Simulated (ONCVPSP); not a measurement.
**PBE ONCV dataset for Ge, scalar-relativistic all-electron reference.**

```json
{
  "Element": "germanium",
  "Generator": "ONCVPSP 4.0.1",
  "Type": "optimised norm-conserving Vanderbilt (ONCV)",
  "Functional": "PBE",
  "Relativity": "scalar-relativistic",
  "Frozen core": "[Ar] 3d10",
  "Valence charge": "4",
  "Reference configuration": "4s2 4p2",
  "Partial waves": "4s: rc 1.50 bohr, ncon 5, nbas 8, qcut 5.6 1/bohr, 3 projectors, debl 3.2 Ha; 4p: rc 2.15 bohr, ncon 5, nbas 10, qcut 4 1/bohr, 2 projectors, debl 2.8 Ha",
  "Local potential": "polynomial inside 1.25 bohr (lpopt 1, dvloc0 1 Ha)",
  "Core correction": "Teter function, fcfact 1.75, rcfact 1.55"
}
```

All-electron outer shells of the reference configuration (PBE, scalar-relativistic, ld1.x):

```csv
shell,level (eV),outermost node (bohr),outermost maximum (bohr)
3p,-115.62,0.23,0.54
3d,-29.31,–,0.50
4s,-11.73,0.77,1.75
4p,-3.90,0.82,2.22
```

(1) Is a potential produced?

Results:

(1) No. ONCVPSP 4.0.1 stopped with "ERROR pspot: first pseudo wave function has node, program will stop": the optimised pseudo-wave of the first projector has a node, so the radial equation cannot be inverted for a potential. It happened in the s channel.

Time and hardware: the ONCVPSP run behind this lasted 0.22 s of wall time on one thread (processor not recorded).
